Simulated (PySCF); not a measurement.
Constitutional and geometric isomers with formula C2H4Si. Isolated molecules, 0 K electronic values unless said otherwise. Strings in code marks are SMILES.

The vertical ionisation energy (Delta-SCF) from two functionals at the same geometries (ωB97X-D3(BJ)/def2-TZVP), both in PySCF: PBE-D3(BJ)/def2-TZVP and ωB97X-D3(BJ)/def2-TZVP. Delta-SCF ions had no search for a lower state. 

| species | PBE-D3(BJ)/def2-TZVP (eV) |
|---|---|
| `[SiH3]C#C` | 10.43 |
| `C1[SiH2]C=1` | 9.76 |
| `[SiH]1=CC1` | 8.19 |
| `C=C=[SiH2]` | 8.35 |

What does ωB97X-D3(BJ)/def2-TZVP give for each?


- `[SiH3]C#C`: 10.84
- `C1[SiH2]C=1`: 9.96
- `[SiH]1=CC1`: 8.12
- `C=C=[SiH2]`: 8.30
Over these rows, drawn at random from the members with no instability flagged (it was tested for open shells, ions and some series alone), PBE minus ωB97X-D3(BJ): mean -0.12 eV, from -0.40 eV to +0.07 eV.
